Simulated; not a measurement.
# Loss of C2H6: C2H7BS → HBS + C2H6

Species: C2H7BS `CCBS`, singlet; HBS (hydrogen boron sulfide) `B=S`, singlet; C2H6 (ethane) `CC`, singlet. 

Shapes, held fixed at every level: PBE0-D4/def2-TZVP. Flexible molecules stand in one conformer, not always the lowest. Programs: an electronic-structure code. The zero-point and thermal change to 298 K, harmonic and unscaled (PBE0-D4/def2-TZVP), is +0.9 kJ/mol.

Estimate ΔH(298 K) of this reaction.

The highest level, CCSD(T)/CBS estimate, gives ΔH(298 K) = +51.1 kJ/mol; the levels span +40.7 to +97.1. The column of differences is taken from that level and isn't an error. No measured value is set beside it here. The CBS estimate extrapolates MP2 from def2-TZVPP and def2-QZVPP and adds CCSD(T) − MP2 in the triple-zeta set, cores frozen. Core time is wall time times threads, on shared x86 and Arm servers, and rough.

```
               level                    kind  ΔH(298 K) (kJ/mol)  less CCSD(T)/CBS estimate core time (sum over the molecules)
    SPW92/def2-TZVPP                     LDA               +97.1                      +46.0                              5.2 s
   PBE-D4/def2-TZVPP                     GGA               +65.9                      +14.8                               10 s
 BHLYP-D4/def2-TZVPP           global hybrid               +62.6                      +11.5                               10 s
  wB97M-V/def2-TZVPP  range-separated hybrid               +60.1                       +9.0                               37 s
  wB97X-V/def2-TZVPP  range-separated hybrid               +68.4                      +17.3                               27 s
    CCSD(T)/def2-SVP   coupled cluster or CI               +40.7                      -10.4                               13 s
       CCSD/def2-SVP   coupled cluster or CI               +44.8                       -6.3                                  –
CCSD(T)/CBS estimate   coupled cluster or CI               +51.1                        0.0                             11 min
```

Timing: 21 of the runs behind this (inputs of 3 to 11 atoms) took 0.31 s to 4.3 min of wall time each (median 1.9 s), on 2 threads of AMD EPYC 7R13 (where recorded). For example: CCSD(T)/def2-SVP single point (3 runs), 0.31 to 5.5 s each; BHLYP-D4/def2-TZVPP single point (3 runs), 0.5 to 4 s each; PBE-D4/def2-TZVPP single point (3 runs), 0.75 to 3.7 s each; wB97X-V/def2-TZVPP single point (3 runs), 1.5 to 9.5 s each; wB97M-V/def2-TZVPP single point (3 runs), 1.7 to 13 s each; PBE0-D4/def2-TZVP vibrational analysis (3 runs), 7 s to 4.3 min each. Each time covers all that its run computed. Some hosts were shared, and the program was a development build.
